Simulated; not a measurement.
Species: Ra8+. Configuration: [Hg] (the NIST ground configuration).

All-electron calculation, Dirac Kohn-Sham, PBEsol, spin-unpolarised, spherical densities, finite nucleus; Fermi nuclear charge, rms radius 5.7211 fm. Program: a radial shooting solver on a logarithmic mesh with Libxc functionals.

Energy parts (hartree):
total: -25018.0497
kinetic: 29933.5951
electron-nucleus: -63673.8798
Hartree: 9154.2167
exchange-correlation: -431.9818

Orbitals (lengths in bohr, moments of r in powers of bohr; <r^-3> diverges for s and p1/2; r(max) is where P^2 peaks):
| orbital | occ. | eigenvalue (hartree) | r(max) | <r> | <r^-3> | <r^2> | small-component weight |
|---|---|---|---|---|---|---|---|
| 1s1/2 | 2 | -3820.664 | 0.008787 | 0.01457 | - | 0.0002966 | 1.15e-01 |
| 2s1/2 | 2 | -704.4538 | 0.05192 | 0.06048 | - | 0.004401 | 2.68e-02 |
| 2p1/2 | 2 | -678.9978 | 0.03743 | 0.04922 | - | 0.003057 | 2.70e-02 |
| 2p3/2 | 4 | -566.0486 | 0.04586 | 0.05890 | 30070 | 0.004227 | 2.32e-02 |
| 3s1/2 | 2 | -177.4018 | 0.1463 | 0.1573 | - | 0.02846 | 9.14e-03 |
| 3p1/2 | 2 | -165.7197 | 0.1357 | 0.1480 | - | 0.02566 | 9.10e-03 |
| 3p3/2 | 4 | -140.0113 | 0.1525 | 0.1656 | 7316 | 0.03186 | 7.99e-03 |
| 3d3/2 | 4 | -120.9917 | 0.1177 | 0.1431 | 1296 | 0.02405 | 7.89e-03 |
| 3d5/2 | 6 | -115.6576 | 0.1222 | 0.1484 | 1022 | 0.02571 | 7.60e-03 |
| 4s1/2 | 2 | -46.18900 | 0.3266 | 0.3438 | - | 0.1336 | 3.25e-03 |
| 4p1/2 | 2 | -40.97896 | 0.3229 | 0.3429 | - | 0.1340 | 3.16e-03 |
| 4p3/2 | 4 | -34.42769 | 0.3562 | 0.3786 | 1879 | 0.1628 | 2.73e-03 |
| 4d3/2 | 4 | -25.98372 | 0.3450 | 0.3778 | 308.6 | 0.1646 | 2.52e-03 |
| 4d5/2 | 6 | -24.76585 | 0.3548 | 0.3887 | 237.2 | 0.1741 | 2.42e-03 |
| 4f5/2 | 6 | -13.70904 | 0.3056 | 0.3846 | 56.41 | 0.1744 | 2.07e-03 |
| 4f7/2 | 8 | -13.40589 | 0.3100 | 0.3902 | 53.08 | 0.1794 | 2.03e-03 |
| 5s1/2 | 2 | -12.37948 | 0.6891 | 0.7306 | - | 0.5968 | 9.91e-04 |
| 5p1/2 | 2 | -10.43085 | 0.7129 | 0.7650 | - | 0.6572 | 9.02e-04 |
| 5p3/2 | 4 | -8.97577 | 0.7851 | 0.8440 | 415.8 | 0.7991 | 7.64e-04 |
| 5d3/2 | 4 | -6.11581 | 0.8631 | 0.9592 | 54.86 | 1.042 | 5.88e-04 |
| 5d5/2 | 6 | -5.90266 | 0.8875 | 0.9865 | 41.77 | 1.102 | 5.60e-04 |
| 6s1/2 | 2 | -4.44478 | 1.450 | 1.527 | - | 2.583 | 2.80e-04 |

The highest occupied level is 6s1/2 at -120.95 eV. The density falls to 0.001 e/bohr^3 at r = 2.75 bohr. Summed over all electrons, <r^2> = 27.54 bohr^2, which gives a Langevin (diamagnetic) susceptibility term of -21.8 x 10^-6 cm^3/mol.

Time and hardware: the calculation behind this needed 0.2 s of wall time on one thread (processor not recorded).
